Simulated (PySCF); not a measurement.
**How methods differ on the excitation energy of Po(2+)**

Po(2+) [Xe] 4f14 5d10 6s2 6p2 (3P) → Po(2+) [Xe] 4f14 5d10 6s1 6p3 (5S), as a difference of total energies. Computed with PySCF 2.14 in ANO-RCC-VTZP, with the spin-free X2C one-electron Hamiltonian (Gaussian nucleus). Correlated levels: valence and next inner shell: [Kr] 4d10 4f14 frozen. The calculations carry no spin-orbit coupling.

```csv
method,excitation energy (eV)
UHF,7.971
MP2 (valence and next inner shell),9.847
SCS-MP2 (valence and next inner shell),9.949
CCSD (valence and next inner shell),9.485
CCSD(T) (valence and next inner shell),9.575
```

Question: How much does correlation contribute at CCSD(T) (valence and next inner shell)?

Answer: 9.575 − (7.971) = 1.604 eV, measured against UHF.

Spin-orbit coupling is strong in these open shells (close to jj coupling). The scalar numbers leave it out and a first-order estimate fails, so it can dominate the gap to the real levels.
